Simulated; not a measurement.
All-electron atom: No+ in [Rn] 5f12 7s2 7p1 (not the ground configuration). Calculated with a radial shooting solver on a logarithmic mesh with Libxc functionals: scalar-relativistic Kohn-Sham, PBEsol, spin-unpolarised, spherical densities, point nucleus.

Radial electron density D(r) = 4 pi r^2 rho(r):

```
   r/bohr * D(r) (the largest magnitude, 206, reaches the edge; | marks zero)
0.0008021 |       *
 0.001105 |           *
 0.001521 |                *
 0.002112 |                      *
 0.002908 |                            *
 0.004037 |                                   *
 0.005559 |                                       *
 0.007717 |                                        *
  0.01063 |                                     *
  0.01464 |                                  *
  0.02032 |                                       *
  0.02798 |                                                  *
  0.03884 |                                                      *
  0.05349 |                                              *
  0.07366 |                                             *
   0.1023 |                                                     *
   0.1408 |                                          *
   0.1955 |                                   *
   0.2692 |                                       *
   0.3707 |                     *
   0.5146 |              *
   0.7087 |            *
   0.9839 |      *
    1.355 |   *
    1.881 |*
     2.59 *
    3.567 *
    4.952 *
    6.819 *
    9.466 *
```

D(r) has 5 maxima, at r = 0.00679, 0.0361, 0.103, 0.247, 0.553 bohr, and minima at 0.0145, 0.0643, 0.179, 0.506 bohr, inside which lie 1.81, 10.72, 30.32, 63.76 electrons.

Run time: the run behind this took 0.24 s of wall time on one thread (processor not recorded).
